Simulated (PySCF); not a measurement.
**Finite-field polarisability of Br²⁺ (bromine, charge +2)**

[Ar] 3d10 4s2 4p3, high-spin 4S determinant. Computed with PySCF 2.14 in def2-QZVPPD (12s8p5d4f1g, 98 functions), with no relativity, point nucleus. Frozen: [Ar] 3d10. Energy changes in a uniform field (μhartree):

| axis | F (au) | HF | MP2 | CCSD | CCSD(T) |
| --- | --- | --- | --- | --- | --- |
| x | 0.0048 | -99.441 | -97.399 | -97.513 | -97.467 |
| x | 0.0096 | -397.794 | -389.633 | -390.089 | -389.902 |

Question: Derive α along x at CCSD(T) from the two fields.

Answer: With ΔE = −αF²/2 − γF⁴/24, α = −(16 ΔE(F) − ΔE(2F))/(6F²) = 8.460 bohr³.

Question: And the mean polarisability at each level?

Answer: HF 8.632, MP2 8.455, CCSD 8.464, CCSD(T) 8.460 bohr³.
